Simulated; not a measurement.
Reactions of H$_{6}$OSSi$_{2}$, SMILES `O[SiH]([SiH3])S`.

Calculated with an electronic-structure code (gas phase, PBE0-D4/def2-TZVP geometries, no zero-point term in ΔE). CCSD(T)/CBS is the MP2 limit (def2-TZVPP, def2-QZVPP) plus CCSD(T) − MP2 in def2-TZVPP, frozen cores. This one scheme is used for every species. For Ge outer-core shells are correlated without core-valence functions, which leaves a few kJ/mol of doubt a bond. Scalar relativity is left out up to krypton. Each species was taken in one conformer, which may not be the lowest.

Problem. Order these by ΔE at CCSD(T)/CBS, lowest first. (An estimate is asked.)
A. `O[SiH]([SiH3])S` + `[NH2][Ge][OH]` → `[NH2][Ge][O][SiH3]` + `O[SiH2]S`
B. `O[SiH]([SiH3])S` + `[SiH3][GeH]1[CH2][NH]1` → `O[Si]([SiH3])([SiH3])S` + `[CH2]1[NH][GeH2]1`
C. `O[SiH]([SiH3])S` + `CCN` → `CCN[SiH3]` + `O[SiH2]S`
D. `O[SiH]([SiH3])S` + H₂S → `O[SiH](S)S` + SiH₄
E. `O[SiH]([SiH3])S` + `C=CCC=O` → `O=C[SiH](O)S` + `C=CC[SiH3]`
F. `O[SiH]([SiH3])S` + `OB1CN1` → `O[SiH2][SiH](O)S` + `B1CN1`
G. `O[SiH]([SiH3])S` + PH₃ → `O[SiH]([SiH3])P` + H₂S

Solution. A (-26.9 kcal/mol), D (-17.1 kcal/mol), C (-12.4 kcal/mol), E (-0.6 kcal/mol), F (+3.3 kcal/mol), B (+6.0 kcal/mol), G (+10.1 kcal/mol).

Largest T1 diagnostic: 0.014, for `O=C[SiH](O)S`.

Wall times of runs on species here (3 to 13 atoms): PBE0-D4/def2-TZVPP single point (20 runs), 0.25 to 10 s each; PBE0-D4/def2-TZVP vibrational analysis (14 runs), 2.9 s to 5 min each. They ran on 2 to 4 threads of various AMD EPYC, Arm Neoverse and Intel Xeon processors (where recorded). Some hosts were shared, and the program was a development build.
